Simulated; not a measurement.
All-electron atom: Mg I in [Ne] 3s2. Calculated with a radial shooting solver on a logarithmic mesh with Libxc functionals: scalar-relativistic Kohn-Sham, r2SCAN, spin-polarised, spherical densities, finite nucleus; meta-GGA in the generalised Kohn-Sham scheme; Fermi nuclear charge, rms radius 3.057 fm.

Normalised radial functions P(r) = r R(r), r in bohr:

r	1s	2s	3s
0.009107	0.6616	0.1680	0.0355
0.01035	0.7405	0.1880	0.0397
0.01176	0.8271	0.2099	0.0443
0.01337	0.9217	0.2337	0.0493
0.01532	1.0311	0.2612	0.0551
0.01741	1.1424	0.2891	0.0610
0.01979	1.2614	0.3187	0.0673
0.02249	1.3874	0.3499	0.0738
0.02556	1.5194	0.3822	0.0806
0.02905	1.6557	0.4150	0.0875
0.03328	1.8027	0.4497	0.0948
0.03783	1.9401	0.4811	0.1014
0.04299	2.0729	0.5098	0.1074
0.04887	2.1965	0.5344	0.1125
0.05554	2.3059	0.5527	0.1163
0.06312	2.3952	0.5626	0.1182
0.07174	2.4585	0.5615	0.1177
0.08219	2.4902	0.5450	0.1139
0.09342	2.4808	0.5120	0.1065
0.1062	2.4288	0.4593	0.0949
0.1207	2.3316	0.3844	0.0785
0.1372	2.1891	0.2858	0.0570
0.1559	2.0045	0.1628	0.0303
0.1786	1.7694	0.0064	-0.0036
0.203	1.5218	-0.1625	-0.0398
0.2307	1.2621	-0.3468	-0.0790
0.2622	1.0049	-0.5386	-0.1191
0.298	0.7644	-0.7277	-0.1575
0.3387	0.5533	-0.9028	-0.1911
0.388	0.3692	-1.0596	-0.2178
0.441	0.2360	-1.1679	-0.2307
0.5012	0.1401	-1.2288	-0.2288
0.5697	0.0765	-1.2376	-0.2098
0.6475	0.0380	-1.1940	-0.1725
0.7359	0.0170	-1.1031	-0.1172
0.8431	0.0064	-0.9654	-0.0408
0.9582	0.0022	-0.8112	0.0440
1.089	0.0007	-0.6480	0.1366
1.238	0.0002	-0.4899	0.2323
1.407	0.0000	-0.3484	0.3282
1.599	0.0000	-0.2315	0.4189
1.817	0.0000	-0.1429	0.4971
2.082	0.0000	-0.0787	0.5588
2.366	0.0000	-0.0423	0.5907
2.689	0.0000	-0.0206	0.5950
3.057	0.0000	-0.0090	0.5710
3.474	0.0000	-0.0035	0.5214
3.948	0.0000	-0.0012	0.4518
4.524	0.0000	-0.0003	0.3646
5.141	0.0000	-0.0001	0.2795
5.843	0.0000	0.0000	0.2001
6.641	0.0000	0.0000	0.1329
7.548	0.0000	0.0000	0.0813
8.579	0.0000	0.0000	0.0455
9.829	0.0000	0.0000	0.0221
11.17	0.0000	0.0000	0.0101
12.7	0.0000	0.0000	0.0041
14.43	0.0000	0.0000	0.0015

1s: eigenvalue -1268.9 eV, 0 radial nodes, <r> = 0.131 bohr, 90 % of the charge inside 0.233 bohr. 2s: eigenvalue -83.015 eV, 1 radial node at r = 0.180 bohr, <r> = 0.694 bohr, 90 % of the charge inside 1.10 bohr. 3s: eigenvalue -4.818 eV, 2 radial nodes at r = 0.176, 0.898 bohr, <r> = 3.18 bohr, 90 % of the charge inside 4.89 bohr.

Timing: the run behind this needed 0.19 s (wall time) on one thread (processor not recorded).
